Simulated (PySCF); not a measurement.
**Fine-structure interval of Po³⁺ by level of theory**

Po³⁺ [Xe] 4f14 5d10 6s2 6p1 [6p1/2^1, M_J = 1/2] → Po³⁺ [Xe] 4f14 5d10 6s2 6p1 [6p3/2^1, M_J = 3/2], as a difference of total energies. Calculation: PySCF 2.14, in x2c-TZVPall-2c (11s11p9d3f, 110 functions); the two-component X2C-1e Hamiltonian. Correlated levels: [Kr] 4d10 4f14 frozen; the 24 highest virtual spinors dropped. "Screened" scales the spin-orbit matrix elements by Boettger's factors to mimic the two-electron term; Breit and QED terms are absent.

```csv
method,fine-structure interval (cm⁻¹)
GHF (screened spin-orbit),29197
GMP2 (screened spin-orbit),27527
GHF (bare spin-orbit),29952
```
